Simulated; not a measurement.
The same ligand exchange along the group B, Al, In.

Isolated molecules relaxed with PBE0-D4/def2-TZVP; ΔE leaves out vibrations. CBS: MP2 limit from def2 TZ/QZ plus the TZ coupled-cluster correction, frozen cores. DFT in def2-TZVPP. def2 core potentials past Kr. For In outer-core shells are correlated without core-valence functions, which leaves a few kJ/mol of doubt a bond. Each species was taken in one conformer, which may not be the lowest.

```csv
reaction,CCSD(T)/CBS(def2) (kJ/mol)
`CB([SiH3])Cl` + `C=C(O)F` → `C=C(F)O[SiH3]` + `CBCl`,?
`[CH3][Al]([SiH3])[Cl]` + `C=C(O)F` → `C=C(F)O[SiH3]` + `[CH3][AlH][Cl]`,-77
`[CH3][In]([SiH3])[Cl]` + `C=C(O)F` → `C=C(F)O[SiH3]` + `[CH3][InH][Cl]`,-48
```

(1) Fill in the missing values. (An estimate is asked.)

Largest T1 diagnostic: 0.012, for `[CH3][In]([SiH3])[Cl]`.

Results:

(1) Computed: `CB([SiH3])Cl` + `C=C(O)F` → `C=C(F)O[SiH3]` + `CBCl`: -104.3 kJ/mol.

Wall times of runs on species here (7 to 10 atoms): PBE0-D4/def2-TZVPP single point (8 runs), 1.8 to 6.5 s each; PBE0-D4/def2-TZVP vibrational analysis (7 runs), 52 s to 7.9 min each. They ran on 2 to 4 threads of Arm Neoverse V2 (where recorded). Some hosts were shared, and the program was a development build.
